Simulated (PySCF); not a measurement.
Isomers of C7H12OSi.

All values: PBE0/pcSseg-1 (PySCF) at GFN2-xTB geometries, gas phase, one conformer each.

(1) Rank by the lowest IAO charge on any atom, highest value first.
A. `[CH2:1]=[CH:2][CH2:3][Si@@H:4]1[CH2:5][CH2:6][C@H:7]1[CH:8]=[O:9]` with C1–C2–C3–Si4 -106°, C2–C3–Si4–C5 -80°, C6–C7–C8–O9 16°, C3–Si4–C5–C6 -121°, Si4–C5–C6–C7 12°, C5–C6–C7–C8 -125°, C3–Si4–C7–C6 126°
B. `[CH:1]#[C:2][C@:3]([CH3:4])([SiH2:5][CH3:6])[C:7]([CH3:8])=[O:9]` with C2–C3–Si5–C6 179°, C2–C3–C7–C8 24°
C. `[SiH3:1][CH2:2][C@H:3]1[CH:4]=[CH:5][O:6][CH:7]=[CH:8][CH2:9]1` with Si1–C2–C3–C4 177°, C2–C3–C4–C5 81°, C4–C5–O6–C7 8°, C5–O6–C7–C8 14°, C7–C8–C9–C3 -49°
D. `[CH2:1]=[C:2]1[CH2:3][C@@H:4]1[C@@H:5]1[CH2:6][CH2:7][O:8][SiH2:9]1` with C3–C4–C5–C6 -158°, C1–C2–C3–C4 -177°, C2–C3–C4–C5 109°, C4–C5–C6–C7 -159°, C5–C6–C7–O8 38°
E. `[CH3:1][CH2:2][CH2:3][C:4](=[O:5])[CH2:6][C:7]#[C:8][SiH3:9]` with C1–C2–C3–C4 -179°, C2–C3–C4–O5 1°, C3–C4–C6–C7 49°
F. `[CH3:1][C@@H:2]1[CH2:3][Si@@H:4]([CH2:5][C:6]2=[CH:7][CH2:8]2)[O:9]1` with C3–Si4–C5–C6 40°, Si4–C5–C6–C7 -82°

(2) Rank by the lowest Hirshfeld charge on any atom, lowest value first.
A. `[CH3:1][CH2:2][CH2:3][c:4]1[cH:5][o:6][c:7]([SiH3:8])[cH:9]1` with C1–C2–C3–C4 64°, C2–C3–C4–C5 76°
B. `[CH2:1]=[C:2]1[CH2:3][C@@H:4]1[C@@H:5]1[CH2:6][CH2:7][O:8][SiH2:9]1` with C3–C4–C5–C6 -158°, C1–C2–C3–C4 -177°, C2–C3–C4–C5 109°, C4–C5–C6–C7 -159°, C5–C6–C7–O8 38°
C. `[CH:1]#[C:2][C@:3]([CH3:4])([SiH2:5][CH3:6])[C:7]([CH3:8])=[O:9]` with C2–C3–Si5–C6 179°, C2–C3–C7–C8 24°
D. `[CH3:1][C@@H:2]1[CH2:3][Si@@H:4]([CH2:5][C:6]2=[CH:7][CH2:8]2)[O:9]1` with C3–Si4–C5–C6 40°, Si4–C5–C6–C7 -82°
E. `[CH:1]#[C:2]/[C:3](=[CH:4]/[O:5][SiH3:6])[CH2:7][CH2:8][CH3:9]` with C3–C4–O5–Si6 -179°, C2–C3–C7–C8 74°, C3–C7–C8–C9 -177°
F. `[SiH3:1][CH2:2][C@H:3]1[CH:4]=[CH:5][O:6][CH:7]=[CH:8][CH2:9]1` with Si1–C2–C3–C4 177°, C2–C3–C4–C5 81°, C4–C5–O6–C7 8°, C5–O6–C7–C8 14°, C7–C8–C9–C3 -49°

(3) Rank by LUMO energy, highest first.
A. `[CH3:1][O:2][C:3]1=[CH:4][CH:5]=[CH:6][CH2:7][CH2:8][SiH2:9]1` with C1–O2–C3–C4 -2°, C3–C4–C5–C6 -39°, C5–C6–C7–C8 81°, C6–C7–C8–Si9 -69°, C7–C8–Si9–C3 3°
B. `[CH3:1][CH2:2][CH2:3][C:4]1=[CH:5][C:6](=[O:7])[SiH2:8][CH2:9]1` with C1–C2–C3–C4 180°, C2–C3–C4–C5 102°
C. `[CH2:1]=[C:2]1[CH2:3][C@@H:4]1[C@@H:5]1[CH2:6][CH2:7][O:8][SiH2:9]1` with C3–C4–C5–C6 -158°, C1–C2–C3–C4 -177°, C2–C3–C4–C5 109°, C4–C5–C6–C7 -159°, C5–C6–C7–O8 38°
D. `[CH:1]#[C:2][C@:3]([CH3:4])([SiH2:5][CH3:6])[C:7]([CH3:8])=[O:9]` with C2–C3–Si5–C6 179°, C2–C3–C7–C8 24°
E. `[CH3:1][CH2:2][CH2:3][c:4]1[cH:5][o:6][c:7]([SiH3:8])[cH:9]1` with C1–C2–C3–C4 64°, C2–C3–C4–C5 76°

## Answers

(1) E (-0.417 e), C (-0.527 e), A (-0.543 e), D (-0.659 e), F (-0.683 e), B (-0.720 e).

(2) D (-0.259 e), B (-0.244 e), C (-0.222 e), E (-0.181 e), F (-0.160 e), A (-0.121 e).

(3) C (0.09 eV), E (-0.16 eV), A (-0.45 eV), D (-0.62 eV), B (-1.54 eV).

All values together:

| SMILES | μ (D) | HOMO (eV) | LUMO (eV) | lowest IAO charge (e) | highest IAO charge (e) | lowest Hirshfeld charge (e) | highest Hirshfeld charge (e) |
| --- | --- | --- | --- | --- | --- | --- | --- |
| C#C/C(=C/O[SiH3])CCC | 1.42 | -6.30 | -0.35 | -0.582 (O) | +0.881 (Si) | -0.181 (O) | +0.402 (Si) |
| C[C@@H]1C[Si@@H](CC2=CC2)O1 | 1.92 | -6.65 | 0.20 | -0.683 (O) | +1.148 (Si) | -0.259 (O) | +0.442 (Si) |
| C=C1C[C@@H]1[C@H]1CCO[SiH2]1 | 1.76 | -7.53 | 0.02 | -0.654 (O) | +0.975 (Si) | -0.242 (O) | +0.390 (Si) |
| C=C1C[C@@H]1[C@@H]1CCO[SiH2]1 | 1.26 | -7.38 | 0.09 | -0.659 (O) | +0.990 (Si) | -0.244 (O) | +0.400 (Si) |
| CCCC1=CC(=O)[SiH2]C1 | 4.45 | -6.42 | -1.54 | -0.556 (C) | +0.679 (Si) | -0.252 (O) | +0.336 (Si) |
| C#C[SiH2]OC/C=C/CC | 1.31 | -7.32 | -0.39 | -0.639 (O) | +1.025 (Si) | -0.221 (O) | +0.416 (Si) |
| [SiH3]C[C@H]1C=COC=CC1 | 0.49 | -6.33 | 0.11 | -0.527 (C) | +0.584 (Si) | -0.160 (C) | +0.307 (Si) |
| COC1=CC=CCC[SiH2]1 | 1.07 | -6.08 | -0.45 | -0.538 (C) | +0.759 (Si) | -0.157 (C) | +0.333 (Si) |
| C=CC[Si@@H]1CC[C@H]1C=O | 3.59 | -7.02 | -0.48 | -0.543 (C) | +0.917 (Si) | -0.243 (O) | +0.395 (Si) |
| CCCC(=O)CC#C[SiH3] | 2.21 | -7.28 | -0.69 | -0.417 (C) | +0.635 (Si) | -0.217 (O) | +0.337 (Si) |
| C#C[C@](C)([SiH2]C)C(C)=O | 1.82 | -7.06 | -0.62 | -0.720 (C) | +0.787 (Si) | -0.222 (O) | +0.357 (Si) |
| CCCc1coc([SiH3])c1 | 1.23 | -6.50 | -0.16 | -0.419 (C) | +0.617 (Si) | -0.121 (C) | +0.310 (Si) |

Conformers: `[CH:1]#[C:2]/[C:3](=[CH:4]/[O:5][SiH3:6])[CH2:7][CH2:8][CH3:9]` with C3–C4–O5–Si6 -179°, C2–C3–C7–C8 74°, C3–C7–C8–C9 -177°; `[CH3:1][C@@H:2]1[CH2:3][Si@@H:4]([CH2:5][C:6]2=[CH:7][CH2:8]2)[O:9]1` with C3–Si4–C5–C6 40°, Si4–C5–C6–C7 -82°; `[CH2:1]=[C:2]1[CH2:3][C@@H:4]1[C@H:5]1[CH2:6][CH2:7][O:8][SiH2:9]1` with C3–C4–C5–C6 -152°, C1–C2–C3–C4 -179°, C2–C3–C4–C5 109°, C4–C5–C6–C7 161°, C5–C6–C7–O8 -39°; `[CH2:1]=[C:2]1[CH2:3][C@@H:4]1[C@@H:5]1[CH2:6][CH2:7][O:8][SiH2:9]1` with C3–C4–C5–C6 -158°, C1–C2–C3–C4 -177°, C2–C3–C4–C5 109°, C4–C5–C6–C7 -159°, C5–C6–C7–O8 38°; `[CH3:1][CH2:2][CH2:3][C:4]1=[CH:5][C:6](=[O:7])[SiH2:8][CH2:9]1` with C1–C2–C3–C4 180°, C2–C3–C4–C5 102°; `[CH:1]#[C:2][SiH2:3][O:4][CH2:5]/[CH:6]=[CH:7]/[CH2:8][CH3:9]` with C2–Si3–O4–C5 -58°, Si3–O4–C5–C6 180°, O4–C5–C6–C7 124°, C6–C7–C8–C9 118°; `[SiH3:1][CH2:2][C@H:3]1[CH:4]=[CH:5][O:6][CH:7]=[CH:8][CH2:9]1` with Si1–C2–C3–C4 177°, C2–C3–C4–C5 81°, C4–C5–O6–C7 8°, C5–O6–C7–C8 14°, C7–C8–C9–C3 -49°; `[CH3:1][O:2][C:3]1=[CH:4][CH:5]=[CH:6][CH2:7][CH2:8][SiH2:9]1` with C1–O2–C3–C4 -2°, C3–C4–C5–C6 -39°, C5–C6–C7–C8 81°, C6–C7–C8–Si9 -69°, C7–C8–Si9–C3 3°; `[CH2:1]=[CH:2][CH2:3][Si@@H:4]1[CH2:5][CH2:6][C@H:7]1[CH:8]=[O:9]` with C1–C2–C3–Si4 -106°, C2–C3–Si4–C5 -80°, C6–C7–C8–O9 16°, C3–Si4–C5–C6 -121°, Si4–C5–C6–C7 12°, C5–C6–C7–C8 -125°, C3–Si4–C7–C6 126°; `[CH3:1][CH2:2][CH2:3][C:4](=[O:5])[CH2:6][C:7]#[C:8][SiH3:9]` with C1–C2–C3–C4 -179°, C2–C3–C4–O5 1°, C3–C4–C6–C7 49°; `[CH:1]#[C:2][C@:3]([CH3:4])([SiH2:5][CH3:6])[C:7]([CH3:8])=[O:9]` with C2–C3–Si5–C6 179°, C2–C3–C7–C8 24°; `[CH3:1][CH2:2][CH2:3][c:4]1[cH:5][o:6][c:7]([SiH3:8])[cH:9]1` with C1–C2–C3–C4 64°, C2–C3–C4–C5 76°.

Cost: 12 timed runs behind this (PBE0/pcSseg-1 NMR shielding; inputs of 21 atoms) took 45 s to 2.8 min of wall time each (median 88 s), on one thread of various Arm Neoverse and Intel Xeon processors. The hosts were shared, so the times are rough.
